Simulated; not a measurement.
Reactions of `OB(O)SC(F)(F)F`.

Computed with an electronic-structure code on PBE0-D4/def2-TZVP structures; ΔE is electronic, products minus reactants. CCSD(T)/CBS is the MP2 limit (def2-TZVPP, def2-QZVPP) plus CCSD(T) − MP2 in def2-TZVPP, frozen cores. This one scheme is used for every species, atoms too. Open shells (•) are unrestricted, without spin–orbit coupling. Spin–orbit coupling would lower the free atoms: a little for B, C, F, O, S. Elements past krypton have def2 core potentials. For Te outer-core shells are correlated without core-valence functions, so the limit isn't a true one: a few kJ/mol of doubt a bond, and 10 to 20 or more in all where bonds break to atoms. Each species was taken in one conformer, which may not be the lowest.

Q: Order these by ΔE at CCSD(T)/CBS, lowest first. (Best estimate.)
A. `OB(O)SC(F)(F)F` + trifluoromethane → hexafluoroethane + `OB(O)S`
B. `OB(O)SC(F)(F)F` + `CC(C)[TeH]` → `CC(C)[Te]B(O)O` + `FC(F)(F)S`
C. `OB(O)SC(F)(F)F` + H₂O → `OC(F)(F)F` + `OB(O)S`
D. `OB(O)SC(F)(F)F` + silanol → `OB(O)O[SiH3]` + `FC(F)(F)S`
E. `OB(O)SC(F)(F)F` + ethane → `CCB(O)O` + `FC(F)(F)S`
F. `OB(O)SC(F)(F)F` → B• + C• + 3 F• + 2 H• + 2 O• + S•
G. `OB(O)SC(F)(F)F` → `F[C](F)F`• + `OB(O)[S]`•

A: D (-70.0 kJ/mol), C (-28.7 kJ/mol), A (-3.8 kJ/mol), B (+15.1 kJ/mol), E (+57.5 kJ/mol), G (+336.6 kJ/mol), F (+4176.0 kJ/mol).

Largest T1 diagnostic: 0.014, for `F[C](F)F`•.

Wall times of runs on species here: PBE0-D4/def2-TZVP vibrational analysis (14 runs), 0.8 s to 4.5 min each. They ran on 2 to 4 threads of various AMD EPYC, Arm Neoverse and Intel Xeon processors (where recorded), plus one NVIDIA H100 GPU for 2 of the runs. Some shared hosts and GPUs; development build.
